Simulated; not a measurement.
Consider the formal exchange of groups at the Al–Si bond: `C[O][Al]([NH2])[SiH3]` + `C=C(N)CF` → `C[O][Al]([NH2])[NH2]` + `C=C([SiH3])CF`.

Isolated molecules relaxed with PBE0-D4/def2-TZVP; ΔE leaves out vibrations. CCSD(T)/CBS adds triple-zeta CCSD(T) − MP2 to the extrapolated MP2 energy (def2 sets, frozen cores). Each species was taken in one conformer, which may not be the lowest.

| species | CCSD(T)/CBS(def2) energy (Eh) |
| --- | --- |
| `C[O][Al]([NH2])[SiH3]` | -703.91423 |
| `C=C(N)CF` | -272.23628 |
| `C[O][Al]([NH2])[NH2]` | -468.98748 |
| `C=C([SiH3])CF` | -507.20415 |

(1) Work out ΔE.

Largest T1 diagnostic among the species: 0.013.

## Answers

(1) ΔE = (-468.98748) + (-507.20415) − (-703.91423) − (-272.23628) = -0.04112 Eh = -25.8 kcal/mol.

From PBE to PBE0 (25 % exact exchange), in def2-TZVPP and without D4, ΔE moves by −2.2 kcal/mol.

Wall times of runs on species here: CCSD(T)/def2-TZVPP single point (4 runs), 1.9 to 4.2 min each. They ran on 4 threads of Arm Neoverse V1 (where recorded). Some shared hosts; development build.
